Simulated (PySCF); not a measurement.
H6OSi2Te, singlet, at a GFN2-xTB geometry (all electrons, no relativity), with bond 3-2 at 1.8 times its length. Base run: CASSCF(4,5)/STO-3G in PySCF.

Here is a job for PySCF.
```python
from pyscf import gto, scf, mcscf
import numpy

mol = gto.M(
    atom='''
Te   -0.502557   -0.248650    0.685321
Si   -0.731405    2.050624   -0.260782
H    -3.127264    2.847772    0.485274
H    -0.650327    2.018241   -1.721657
H     0.275515    2.981664    0.252738
O     1.273191   -0.409367   -0.244699
Si    1.661828   -1.144562   -1.624493
H     1.391310   -2.579840   -1.546969
H     3.076966   -0.809737   -1.684072
H     0.890462   -0.583934   -2.738961
''',
    basis='sto-3g',
    charge=0,
    spin=0,
    verbose=4,
)

mf = scf.RHF(mol)
mf.kernel()
mc = mcscf.CASSCF(mf, 5, 4)
mc.fix_spin_(ss=0.0)
mc.kernel()
occ = numpy.linalg.eigvalsh(mc.fcisolver.make_rdm1(mc.ci, mc.ncas, mc.nelecas))[::-1]
ss = mc.fcisolver.spin_square(mc.ci, mc.ncas, mc.nelecas)[0]
print('natural occupations', occ.round(4), ' <S^2>', round(ss, 4))
```

Each row names what was changed in the base input (with any setting that the change needs).

```json
[
 {"change": "base", "ΔE vs base (mEh)": "0.000", "natural occupations": "1.94 1.56 0.44 0.06 0.00", "<S^2> of the state": "0.00"},
 {"change": "active space = 8 electrons, 9 orbitals", "ΔE vs base (mEh)": "___", "natural occupations": "___", "<S^2> of the state": "0.00"},
 {"change": "solver = newton", "ΔE vs base (mEh)": "___", "natural occupations": "___", "<S^2> of the state": "0.00"},
 {"change": "orbitals = fixed (CASCI)", "ΔE vs base (mEh)": "40.433", "natural occupations": "2.00 1.61 0.39 0.00 0.00", "<S^2> of the state": "0.00"},
 {"change": "state_average = 2 states", "ΔE vs base (mEh)": "18.806", "natural occupations": "-", "<S^2> of the state": "-"},
 {"change": "active space = 4 electrons, 4 orbitals", "ΔE vs base (mEh)": "0.102", "natural occupations": "1.94 1.56 0.44 0.06", "<S^2> of the state": "0.00"},
 {"change": "active space = 4 electrons, 6 orbitals", "ΔE vs base (mEh)": "-0.160", "natural occupations": "1.94 1.56 0.44 0.06 0.00 0.00", "<S^2> of the state": "0.00"},
 {"change": "active space = 4 electrons, 3 orbitals", "ΔE vs base (mEh)": "27.427", "natural occupations": "2.00 1.56 0.44", "<S^2> of the state": "0.00"},
 {"change": "fix_spin_ = off", "ΔE vs base (mEh)": "0.000", "natural occupations": "1.94 1.56 0.44 0.06 0.00", "<S^2> of the state": "0.00"},
 {"change": "orbitals = fixed (CASCI); correction = SC-NEVPT2", "ΔE vs base (mEh)": "___", "natural occupations": "2.00 1.61 0.39 0.00 0.00", "<S^2> of the state": "0.00"},
 {"change": "start = MP2 natural orbitals", "ΔE vs base (mEh)": "-0.054", "natural occupations": "1.94 1.56 0.44 0.06 0.00", "<S^2> of the state": "0.00"}
]
```

**Question.** Complete the blanks.

**Answer.** 
- active space = 8 electrons, 9 orbitals, ΔE vs base (mEh): -31.932
- active space = 8 electrons, 9 orbitals, natural occupations: 1.99 1.98 1.94 1.56 0.44 0.06 0.02 0.01 0.00
- solver = newton, ΔE vs base (mEh): 16.619
- solver = newton, natural occupations: 1.98 1.57 0.43 0.02 0.00
- orbitals = fixed (CASCI); correction = SC-NEVPT2, ΔE vs base (mEh): -99.546

Active orbitals are taken around the Fermi level unless the row says otherwise; CASSCF can end in different local minima, and two programs can end on different orbitals. State-averaged rows give the lowest state.
